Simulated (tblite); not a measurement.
Species: C6H12O3S.
Atom-mapped SMILES: `[CH3:1][CH2:2][C@@H:3]1[CH2:4][CH2:5][C@H:6]1[S:7](=[O:8])(=[O:9])[OH:10]` (hydrogens: H11, H12, H13 on C1; H14, H15 on C2; H16 on C3; H17, H18 on C4; H19, H20 on C5; H21 on C6; H22 on O10)

Computed with GFN2-xTB (tblite), gas phase: L-BFGS steps from a force-field or distance-geometry start until the largest atomic force falls under 0.01 eV/Å.

Step 20: E = -936.3668 eV
```
atom  x, y, z in Å  |  force x, y, z in eV/Å
C1      2.8153   -0.0158    0.4492    0.036  -0.002   0.016
C2      1.5813    0.6037   -0.1975   -0.074   0.016  -0.010
C3      0.3135   -0.0962    0.2743   -0.092   0.033  -0.088
C4      0.2393   -1.6296    0.1392   -0.035  -0.040   0.028
C5     -1.2464   -1.4842   -0.2106   -0.035   0.096  -0.085
C6     -0.9630   -0.0298   -0.5806   -0.030   0.053   0.041
S7     -2.3391    1.0183   -0.1109    0.081  -0.002  -0.072
O8     -3.4070    0.8110   -1.0467    0.097   0.117   0.202
O9     -2.6484    0.9442    1.2851    0.037  -0.055  -0.058
O10    -1.6703    2.4726   -0.4003    0.002   0.015  -0.045
H11     2.7053   -0.0591    1.5276   -0.017   0.052   0.083
H12     2.9863   -1.0254    0.0899   -0.059  -0.065  -0.038
H13     3.6953    0.5718    0.2149    0.094   0.082  -0.006
H14     1.6801    0.5416   -1.2831   -0.078  -0.056  -0.007
H15     1.5220    1.6596    0.0691   -0.019   0.035  -0.030
H16     0.0889    0.2049    1.3033   -0.055  -0.013  -0.137
H17     0.8044   -1.9844   -0.7203    0.067  -0.008   0.058
H18     0.4853   -2.2125    1.0183    0.044  -0.092   0.066
H19    -1.8749   -1.5072    0.6816   -0.007  -0.065  -0.133
H20    -1.6633   -2.1233   -0.9852    0.019  -0.024   0.046
H21    -0.8190    0.1702   -1.6407    0.038  -0.040   0.156
H22    -2.2960    3.1891   -0.2782   -0.012  -0.037   0.013
```

Step 21: E = -936.3740 eV
```
atom  x, y, z in Å  |  force x, y, z in eV/Å
C1      2.8119   -0.0104    0.4490    0.074  -0.015   0.033
C2      1.5761    0.6016   -0.1986   -0.020   0.042  -0.036
C3      0.3095   -0.0992    0.2700   -0.087   0.047  -0.087
C4      0.2338   -1.6330    0.1441   -0.009  -0.041   0.013
C5     -1.2497   -1.4862   -0.2233    0.022   0.028  -0.029
C6     -0.9625   -0.0312   -0.5878   -0.093   0.022   0.032
S7     -2.3344    1.0160   -0.1042    0.087   0.048  -0.052
O8     -3.4153    0.8144   -1.0257    0.113   0.136   0.162
O9     -2.6283    0.9282    1.2938    0.043  -0.022  -0.031
O10    -1.6623    2.4738   -0.3924   -0.026  -0.041  -0.039
H11     2.7060   -0.0459    1.5274   -0.025   0.064   0.111
H12     2.9906   -1.0222    0.1018   -0.082  -0.088  -0.071
H13     3.6885    0.5783    0.2069    0.111   0.095  -0.002
H14     1.6784    0.5452   -1.2830   -0.080  -0.093  -0.054
H15     1.5191    1.6578    0.0656   -0.051   0.051  -0.002
H16     0.0833    0.2083    1.2954   -0.077  -0.014  -0.099
H17     0.8121   -1.9988   -0.7024    0.039   0.013   0.040
H18     0.4763   -2.2066    1.0314   -0.009  -0.085   0.056
H19    -1.8859   -1.5152    0.6631   -0.012  -0.045  -0.131
H20    -1.6579   -2.1287   -1.0010    0.037   0.010   0.050
H21    -0.8233    0.1697   -1.6470    0.063  -0.016   0.120
H22    -2.2765    3.2034   -0.2849   -0.019  -0.096   0.019
```

Step 22: E = -936.3806 eV
```
atom  x, y, z in Å  |  force x, y, z in eV/Å
C1      2.8101   -0.0054    0.4495    0.079  -0.010   0.036
C2      1.5711    0.6005   -0.2001    0.044   0.047  -0.047
C3      0.3046   -0.1013    0.2645   -0.034   0.034  -0.048
C4      0.2285   -1.6370    0.1492    0.023  -0.019   0.002
C5     -1.2524   -1.4877   -0.2357    0.072  -0.055   0.031
C6     -0.9635   -0.0323   -0.5938   -0.106  -0.025   0.011
S7     -2.3281    1.0149   -0.0979    0.068   0.083   0.001
O8     -3.4217    0.8203   -1.0036    0.082   0.136   0.072
O9     -2.6087    0.9129    1.3011    0.060   0.016   0.021
O10    -1.6549    2.4744   -0.3861   -0.016  -0.073  -0.032
H11     2.7065   -0.0323    1.5291   -0.023   0.068   0.087
H12     2.9928   -1.0204    0.1116   -0.093  -0.064  -0.075
H13     3.6844    0.5857    0.1997    0.083   0.069   0.012
H14     1.6752    0.5470   -1.2838   -0.070  -0.116  -0.083
H15     1.5158    1.6575    0.0617   -0.076   0.046   0.014
H16     0.0762    0.2117    1.2860   -0.096  -0.008  -0.039
H17     0.8202   -2.0123   -0.6845    0.004   0.032   0.021
H18     0.4684   -2.2032    1.0441   -0.071  -0.050   0.023
H19    -1.8970   -1.5238    0.6431   -0.026  -0.023  -0.095
H20    -1.6529   -2.1337   -1.0146    0.053   0.032   0.023
H21    -0.8261    0.1695   -1.6505    0.079   0.014   0.040
H22    -2.2589    3.2145   -0.2906   -0.036  -0.134   0.026
```

Step 23: E = -936.3862 eV
```
atom  x, y, z in Å  |  force x, y, z in eV/Å
C1      2.8102   -0.0015    0.4505    0.048   0.010   0.022
C2      1.5679    0.6005   -0.2020    0.075   0.030  -0.042
C3      0.3002   -0.1025    0.2593    0.031   0.008   0.007
C4      0.2249   -1.6405    0.1535    0.044   0.013   0.002
C5     -1.2535   -1.4897   -0.2452    0.088  -0.104   0.064
C6     -0.9660   -0.0337   -0.5982   -0.057  -0.061  -0.013
S7     -2.3218    1.0154   -0.0926    0.036   0.074   0.060
O8     -3.4254    0.8281   -0.9848    0.022   0.126  -0.023
O9     -2.5922    0.9014    1.3069    0.079   0.051   0.072
O10    -1.6488    2.4736   -0.3822    0.022  -0.068  -0.022
H11     2.7067   -0.0203    1.5319   -0.012   0.062   0.026
H12     2.9924   -1.0198    0.1177   -0.091  -0.007  -0.052
H13     3.6832    0.5926    0.1947    0.035   0.018   0.029
H14     1.6710    0.5462   -1.2859   -0.049  -0.117  -0.078
H15     1.5120    1.6585    0.0585   -0.085   0.023   0.011
H16     0.0686    0.2144    1.2774   -0.102   0.001   0.015
H17     0.8270   -2.0225   -0.6698   -0.019   0.042   0.001
H18     0.4614   -2.2022    1.0543   -0.116  -0.007  -0.011
H19    -1.9067   -1.5312    0.6254   -0.039  -0.008  -0.039
H20    -1.6485   -2.1372   -1.0247    0.064   0.030  -0.020
H21    -0.8269    0.1700   -1.6520    0.077   0.034  -0.038
H22    -2.2462    3.2200   -0.2944   -0.053  -0.148   0.030
```

Q: Estimate the geometry and energy of step 24. (The exact step hangs on the optimiser's Hessian estimate; all steps are aligned on step 23, rigid shifts and turns removed.)

A: E = -936.3917 eV, largest force 0.168 eV/Å
```
atom  x, y, z in Å  |  force x, y, z in eV/Å
C1      2.8114    0.0024    0.4519   -0.005   0.035  -0.005
C2      1.5662    0.6010   -0.2046    0.063   0.003  -0.025
C3      0.2966   -0.1033    0.2546    0.076  -0.016   0.059
C4      0.2224   -1.6432    0.1576    0.049   0.038   0.008
C5     -1.2530   -1.4932   -0.2527    0.069  -0.103   0.061
C6     -0.9691   -0.0361   -0.6023    0.027  -0.073  -0.033
S7     -2.3153    1.0168   -0.0868   -0.002   0.022   0.098
O8     -3.4279    0.8381   -0.9677   -0.032   0.112  -0.087
O9     -2.5758    0.8920    1.3134    0.095   0.084   0.097
O10    -1.6426    2.4717   -0.3795    0.071  -0.038  -0.007
H11     2.7066   -0.0081    1.5352    0.001   0.048  -0.044
H12     2.9900   -1.0195    0.1220   -0.075   0.060  -0.017
H13     3.6832    0.5992    0.1909   -0.010  -0.039   0.045
H14     1.6662    0.5430   -1.2894   -0.020  -0.102  -0.044
H15     1.5068    1.6599    0.0557   -0.078  -0.009  -0.009
H16     0.0595    0.2168    1.2695   -0.091   0.010   0.051
H17     0.8329   -2.0309   -0.6566   -0.031   0.044  -0.019
H18     0.4528   -2.2017    1.0634   -0.133   0.027  -0.032
H19    -1.9162   -1.5381    0.6085   -0.042  -0.002   0.019
H20    -1.6432   -2.1399   -1.0340    0.075   0.010  -0.061
H21    -0.8260    0.1710   -1.6536    0.060   0.040  -0.088
H22    -2.2360    3.2216   -0.2972   -0.067  -0.151   0.032
```

The energy changes by -0.0055 eV. The first-order estimate −F·Δx gives -0.0074 eV and the mean of the old and new forces, exact on a quadratic surface, -0.0055 eV. The step makes an angle of 72° with the force vector and moves no atom by more than 0.021 Å.

What follows is the cost of the whole relaxation. Time: 3.2 s wall. Hardware: an Intel Xeon at 2.50 GHz with one thread, no GPU, shared host with 64 logical CPUs at a one-minute load of 58.
